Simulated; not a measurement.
Calculated with an electronic-structure code (gas phase, PBE0-D4/def2-TZVP geometries, no zero-point term in ΔE). CBS: MP2 limit from def2 TZ/QZ plus the TZ coupled-cluster correction, frozen cores. DFT in def2-TZVPP. B3LYP here is the variant with VWN-RPA as its local correlation; programs differ in this. Each species was taken in one conformer, which may not be the lowest.

`OCC1C[SiH2]1` → `OC1([SiH3])CC1`  (isomerisation)

Question: Is it downhill or uphill in electronic energy at CCSD(T)/CBS, and by how much? (Estimate.)

Answer: Computed: Nearly level: ΔE = -2.5 kJ/mol.

Question: What do these levels give: PBE-D4, PBE0-D4, B3LYP-D4, PBE0, B3LYP, CCSD(T)/def2-TZVPP? (Best estimate.)

Answer: The calculation gave: PBE-D4 -1.5, PBE0-D4 -4.3, B3LYP-D4 -7.1, PBE0 -3.8, B3LYP -6.1, CCSD(T)/def2-TZVPP -4.5 kJ/mol.

Largest T1 diagnostic among the species: 0.011.

In def2-TZVPP, CCSD(T) changes the Hartree–Fock value by +15.9 kJ/mol (the triples alone add +2.3 kJ/mol) and MP2 changes it by +15.9 kJ/mol.

Wall times of runs on species here (13 atoms): PBE-D4/def2-TZVPP single point (2 runs), 1.8 to 2.9 s each; PBE0-D4/def2-TZVP vibrational analysis, 3.4 min. They ran on 4 threads of Arm Neoverse V1 or Intel Xeon Platinum 8488C. The hosts were shared, and the program was a development build.
